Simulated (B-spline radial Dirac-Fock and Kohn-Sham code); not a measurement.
**Internal conversion coefficients of Mc at 355 keV**

Z = 115 (moscovium), transition energy 355 keV. The computed values come from an atomic code on a B-spline grid: a Dirac-Hartree-Slater potential of the neutral atom with a Latter tail (no hole, which puts coefficients of high multipoles low close above an edge), finite nucleus with surface currents. Subshells that would emit electrons below 1 keV are left out.

The run's input, task.json:

```json
{"items": [{
  "Z": 115,
  "q": 0,
  "cfg": [[1, 0, 2], [2, 0, 2], [2, 1, 6], [3, 0, 2], [3, 1, 6], [3, 2, 10], [4, 0, 2], [4, 1, 6], [4, 2, 10], [4, 3, 14], [5, 0, 2], [5, 1, 6], [5, 2, 10], [5, 3, 14], [6, 0, 2], [6, 1, 6], [6, 2, 10], [7, 0, 2], [7, 1, 3]],
  "A": 290,
  "rrms": 6.1036,
  "do": "conversion",
  "gamma": [355.0],
  "edges": {"K": 206609.45, "L1": 42669.62, "L2": 41781.8, "L3": 29023.46, "M1": 11549.08, "M2": 11071.5, "M3": 7965.3, "M4": 7171.79, "M5": 6658.85, "N1": 3365.62, "N2": 3121.71, "N3": 2224.91, "N4": 1834.75, "N5": 1693.8, "N6": 1181.72, "N7": 1139.57, "O1": 908.33, "O2": 795.59, "O3": 532.3, "O4": 364.84, "O5": 328.04, "O6": 127.48, "O7": 119.14, "P1": 183.94, "P2": 140.85, "P3": 80.82}
}]}
```

Launch: `python xray2_run.py task.json out`

```
subshell  electron energy (keV)        E1        E2      E4     E5    M5
       K                 148.39    0.0349     0.102   0.293  0.418  10.2
      L1                 312.33   0.00567    0.0727    1.73   6.45  57.3
      L2                 313.22   0.00337     0.265    10.4   43.6  22.4
      L3                 325.98   0.00106    0.0453    1.01   4.33   102
      M1                 343.45   0.00136    0.0216   0.647   2.68  22.5
      M2                 343.93  0.000866    0.0771    3.53   16.0  8.70
      M3                 347.03  0.000305    0.0146   0.343   1.56  41.7
      M4                 347.83  1.41e-05  0.000308  0.0834   1.16  1.52
      M5                 348.34  1.33e-05  7.09e-05  0.0373  0.344  2.25
   total                           0.0486     0.647    20.1   86.4   304
```

Task: For a pure E2 transition, what fraction of decays emits a photon?

Result: 1/(1 + α) = 0.607 with the total α = 0.647; the total includes the outer subshells that are not listed.
